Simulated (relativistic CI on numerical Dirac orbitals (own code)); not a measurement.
Computed by Dirac-Coulomb-Breit CI, KLI orbitals optimised for each configuration, model QED, unscaled Slater integrals (own radial code, finite nucleus).

The strongest absorption lines from the ground level of an ion, among the configurations computed and to levels below about 1280 eV (vacuum wavelength in nm, gf): 1.7587 (2.5), 1.7662 (3.5), 1.7737 (4.1), 1.8054 (0.15), 1.9897 (0.73), 2.0535 (1), 3.5174 (2.5), 3.6822 (0.7).

**Question.** Which ion is it?
A. Ra54+
B. Cf62+
C. Cf66+
D. Cf64+

**Answer.** D. Cf64+ has 34 electrons and the ground level 4s2 4p4 3P_2; the strongest line goes to 4s2 4p3 4d 3D°_3. The pattern of lines fixes the number of electrons, and along that sequence the line energies rise steadily with the charge (about as its square where n changes within one kind of shell, about linearly where n is kept but much faster in heavy ions where fine structure, which grows about as Z⁴, sets the gap, and irregularly where shells cross), which fixes Z. Configurations outside the model, such as inner-shell arrays, can give stronger lines. At this charge energies of transitions that change n are usually good to better than 1 %, and those within a shell (Δn = 0) to a few per cent.

LS names give the leading component of a level, which can be under half, so a name can repeat, a term be missing and a line seem to break the LS rules.

The calculation behind this took 4.2 s of wall time on one thread of Arm Neoverse N1. The host was shared with other jobs.
